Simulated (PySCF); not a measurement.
Level of theory: M06-2X/def2-TZVP // B3LYP-D3(BJ)/def2-SVP (PySCF 2.14.0). All species are isolated molecules in the gas phase. One relaxed conformer stands for a flexible species; it need not be the lowest. 

Reference species: [B(CH3)3(H2O)] (neutral, multiplicity 1).

```json
{
 "HOMO–LUMO gap": "9.65 eV",
 "HOMO": "-9.09 eV"
}
```

Changed species: [B(CH3)3(pyridine)] (adduct with pyridine; the reference has adduct with H2O).

Predict the effect on the HOMO–LUMO gap and HOMO.

the HOMO–LUMO gap drops by 2.48 eV, to 7.17 eV; the HOMO rises by 0.83 eV, to -8.26 eV.
